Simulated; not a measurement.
Ru(C5H4Et)2 (C14H18Ru). Charge 0, multiplicity 1. Geometry r2SCAN-D4/def2-SVP; atoms count from 1.

```xyz
33

C     0.671   -1.269    1.635
C     1.212   -2.665    1.550
C     1.605   -3.218    2.924
C    -0.700   -0.899    1.874
C    -0.775    0.531    1.980
C     0.551    1.056    1.812
C     1.440   -0.052    1.603
C    -0.667    1.271   -1.634
C    -1.124    2.697   -1.563
C    -1.498    3.255   -2.939
C    -1.507    0.103   -1.589
C    -0.686   -1.058   -1.791
C     0.667   -0.616   -1.967
C     0.678    0.817   -1.875
Ru   -0.033   -0.012    0.005
H     0.456   -3.319    1.084
H     2.086   -2.675    0.877
H     0.737   -3.237    3.603
H     2.378   -2.590    3.395
H     1.999   -4.244    2.846
H    -1.537   -1.593    1.960
H    -1.677    1.115    2.162
H     0.832    2.109    1.844
H     2.518    0.011    1.448
H    -1.990    2.767   -0.881
H    -0.326    3.312   -1.112
H    -2.311    2.667   -3.395
H    -0.638    3.216   -3.627
H    -1.833    4.303   -2.871
H    -2.586    0.106   -1.429
H    -1.031   -2.092   -1.811
H     1.533   -1.255   -2.147
H     1.555    1.460   -1.971
```

In the def2 sets Ru takes a core potential; there is no spin–orbit coupling. Single mean-field runs in def2-TZVP are fitted with def2-universal-jkfit. Another isomer (singlet) lies 0.30 eV lower at PBE0-D4/def2-TZVP; other spin states weren't run for this one.

(1) Estimate the Mulliken populations of the heavy atoms from the PBE0/def2-TZVP orbitals of the program.

(2) And the Mayer bond orders between heavy atoms (over 0.3)?

Answers

(1) 
```json
{"atom": "C1", "charge (e)": "0.10", "d electrons": "–"}
{"atom": "C2", "charge (e)": "-0.30", "d electrons": "–"}
{"atom": "C3", "charge (e)": "-0.36", "d electrons": "–"}
{"atom": "C4", "charge (e)": "-0.21", "d electrons": "–"}
{"atom": "C5", "charge (e)": "-0.19", "d electrons": "–"}
{"atom": "C6", "charge (e)": "-0.18", "d electrons": "–"}
{"atom": "C7", "charge (e)": "-0.21", "d electrons": "–"}
{"atom": "C8", "charge (e)": "0.10", "d electrons": "–"}
{"atom": "C9", "charge (e)": "-0.30", "d electrons": "–"}
{"atom": "C10", "charge (e)": "-0.36", "d electrons": "–"}
{"atom": "C11", "charge (e)": "-0.21", "d electrons": "–"}
{"atom": "C12", "charge (e)": "-0.19", "d electrons": "–"}
{"atom": "C13", "charge (e)": "-0.18", "d electrons": "–"}
{"atom": "C14", "charge (e)": "-0.21", "d electrons": "–"}
{"atom": "Ru15", "charge (e)": "0.52", "d electrons": "6.61"}
```
Mulliken values depend strongly on the basis.

(2) C1–Ru15 0.38 (2.18 Å); C4–Ru15 0.46 (2.17 Å); C5–Ru15 0.45 (2.18 Å); C6–Ru15 0.45 (2.18 Å); C7–Ru15 0.46 (2.17 Å); C8–Ru15 0.38 (2.18 Å); C11–Ru15 0.46 (2.17 Å); C12–Ru15 0.45 (2.18 Å); C13–Ru15 0.45 (2.18 Å); C14–Ru15 0.46 (2.17 Å); C1–C2 0.98 (1.50 Å); C1–C4 1.16 (1.44 Å); C1–C7 1.16 (1.44 Å); C2–C3 1.02 (1.53 Å); C4–C5 1.21 (1.44 Å); C5–C6 1.23 (1.44 Å); C6–C7 1.21 (1.44 Å); C8–C9 0.98 (1.50 Å); C8–C11 1.16 (1.44 Å); C8–C14 1.16 (1.44 Å); C9–C10 1.02 (1.53 Å); C11–C12 1.21 (1.44 Å); C12–C13 1.23 (1.44 Å); C13–C14 1.21 (1.44 Å).
